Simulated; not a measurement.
pyridine (C5H5N), singlet, at a GFN2-xTB geometry. Base run: MP2/STO-3G.

The input:
Input:
```yaml
crystal:
  periodic: [false, false, false]
  atoms:
    - {symbol: N, position_ang: [0.00742982, -0.00202824, 1.39890042]}
    - {symbol: C, position_ang: [-0.00729504, 0.00199145, -1.37352275]}
    - {symbol: C, position_ang: [0.00593743, 1.13226510, 0.72050688]}
    - {symbol: C, position_ang: [0.00169873, -1.13434967, 0.71724306]}
    - {symbol: C, position_ang: [-0.00577111, -1.19111707, -0.66858228]}
    - {symbol: C, position_ang: [-0.00131259, 1.19305082, -0.66514919]}
    - {symbol: H, position_ang: [-0.01303551, 0.00355852, -2.45435009]}
    - {symbol: H, position_ang: [0.01080092, 2.03373642, 1.31980399]}
    - {symbol: H, position_ang: [0.00318739, -2.03755505, 1.31394154]}
    - {symbol: H, position_ang: [-0.01026046, -2.14122739, -1.18042206]}
    - {symbol: H, position_ang: [-0.00224565, 2.14464139, -1.17425062]}
basis:
  gaussian:
    orbitals: STO-3G
magnetization: {spin_polarized: false}
correlation: {method: mp2}
```

The base run was repeated with changes; each row names its change, and settings that it needs were set with it.

| change | basis functions | E (Eh) | MP2 correlation (Eh) |
|---|---|---|---|
| base | 35 | -243.97704 | -0.34124 |
| basis = pcseg-0 | 64 | -246.53144 | -0.54152 |
| basis = def2-SV(P) | 94 | -247.26659 | -0.76963 |
| basis = 6-31G* | ? | ? | ? |
| basis = pcseg-1 | 109 | ? | ? |
| basis = cc-pVDZ | 109 | -247.52078 | -0.80515 |
| basis = def2-SVP | 109 | -247.31466 | -0.80298 |
| basis = 6-311G** | 138 | -247.59888 | -0.84942 |
| basis = 6-311++G** | 167 | -247.60748 | -0.85432 |
| basis = 6-311+G(2d,p) | 192 | -247.65563 | -0.89361 |
| basis = def2-TZVP | ? | ? | ? |
| basis = pcseg-2 | ? | ? | ? |
| basis = def2-TZVPP | 256 | -247.76433 | -0.97854 |

Problem. What belongs in the gaps?

Solution. 
- basis = 6-31G*, basis functions: 100
- basis = 6-31G*, E (Eh): -247.48090
- basis = 6-31G*, MP2 correlation (Eh): -0.78528
- basis = pcseg-1, E (Eh): -247.43476
- basis = pcseg-1, MP2 correlation (Eh): -0.80847
- basis = def2-TZVP, basis functions: 216
- basis = def2-TZVP, E (Eh): -247.74914
- basis = def2-TZVP, MP2 correlation (Eh): -0.96517
- basis = pcseg-2, basis functions: 250
- basis = pcseg-2, E (Eh): -247.73917
- basis = pcseg-2, MP2 correlation (Eh): -0.96962

Totals compare only among sets that treat the same electrons; sets with core potentials leave the core out.
